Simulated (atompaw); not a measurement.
## Scattering properties, PAW (atompaw) potential for Ti

atompaw 4.2.0.5 input, output lines left out:

```
Ti 22
GGA-PBE scalarrelativistic loggrid 1500 logderivrange -7 5 301
4 4 3 0 0 0
4 0 0.5
4 1 0
3 2 2
0 0 0
c
c
v
v
c
v
v
v
2
2.65 2.10 2.30 2.40
n
n
y
-0.45
n
custom polynom vanderbiltortho besselshape
bessel
1.30
2.65
1.35
2.65
2.65
2.65
```

The phase is arctan(r·u′/u) with u = r·R(r), unwrapped; energies in Ry, scanned from -7 to 5 Ry. A pole is an energy at which the radial function vanishes at the test radius. The pseudo phase is shifted by a multiple of π to meet the all-electron one at the reference energy, and phase errors are pseudo minus all-electron; the curves can meet again beyond the range given. Levels narrower than the energy grid can be missing from the lists of poles.

| channel | radius (bohr) | reference energy (Ry) | poles, all-electron | poles, pseudo | unbroken range about the reference energy with phases within 0.05 rad | phase error 1 Ry above the reference energy (rad) |
| --- | --- | --- | --- | --- | --- | --- |
| s | 2.65 | -1.00 | -5.42, 1.36 | -5.42, 1.29 | below 3.3 | -0.003 |
| p | 2.65 | -0.69 | -3.64, 2.26 | -3.64, 2.15 | below 4.2 | -0.006 |
| d | 2.65 | -1.13 | -0.89, 3.62 | -0.89, 4.84 | below 0.7 | +0.000 |

Phases in the d channel:

| E (Ry) | all-electron | pseudo |
| --- | --- | --- |
| -7.00 | 1.420 | 1.421 |
| -6.52 | 1.414 | 1.415 |
| -6.04 | 1.407 | 1.408 |
| -5.56 | 1.399 | 1.400 |
| -5.08 | 1.389 | 1.391 |
| -4.60 | 1.378 | 1.380 |
| -4.12 | 1.364 | 1.366 |
| -3.64 | 1.347 | 1.349 |
| -3.16 | 1.324 | 1.326 |
| -2.68 | 1.291 | 1.293 |
| -2.20 | 1.236 | 1.237 |
| -1.72 | 1.102 | 1.104 |
| -1.24 | -0.251 | -0.251 |
| -0.76 | -1.667 | -1.667 |
| -0.28 | -1.855 | -1.855 |
| 0.20 | -2.041 | -2.038 |
| 0.68 | -2.441 | -2.405 |
| 1.16 | -3.481 | -3.321 |
| 1.64 | -4.217 | -4.101 |
| 2.12 | -4.468 | -4.387 |
| 2.60 | -4.585 | -4.516 |
| 3.08 | -4.655 | -4.588 |
| 3.56 | -4.706 | -4.636 |
| 4.04 | -4.749 | -4.670 |
| 4.52 | -4.791 | -4.697 |
| 5.00 | -4.837 | -4.719 |

Timing: the atompaw run behind this needed 1.2 s of wall time on one thread (processor not recorded).
